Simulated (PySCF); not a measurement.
Al(H)3(NH3) (AlH₆N), SMILES N.[AlH3] (of its parts, which are bonded in the computed structure), neutral, multiplicity 1. Atoms are numbered in the order given.

```xyz
8

Al     0.0000     0.0000     0.8048
H      1.3703     0.7912     1.0625
H     -1.3703     0.7912     1.0625
H      0.0000    -1.5823     1.0625
N      0.0000     0.0000    -1.2559
H     -0.8205    -0.4737    -1.6197
H      0.8205    -0.4737    -1.6197
H      0.0000     0.9474    -1.6197
```
Charge 0, spin multiplicity 1.

Coordinates come from a PBE0-D3(BJ)/def2-TZVP optimisation.

These are PySCF with M06-2X/def2-TZVPD values and carry that method's errors.

Mulliken values depend strongly on the basis, most of all with diffuse functions as here. Atomic charges (e):

```tsv
atom	IAO	meta-Löwdin	Mulliken
Al1	0.47	0.26	0.16
H2	-0.24	-0.18	-0.17
H3	-0.24	-0.18	-0.17
H4	-0.24	-0.18	-0.17
N5	-0.63	-0.49	-0.78
H6	0.30	0.26	0.37
H7	0.30	0.26	0.37
H8	0.30	0.26	0.37
```
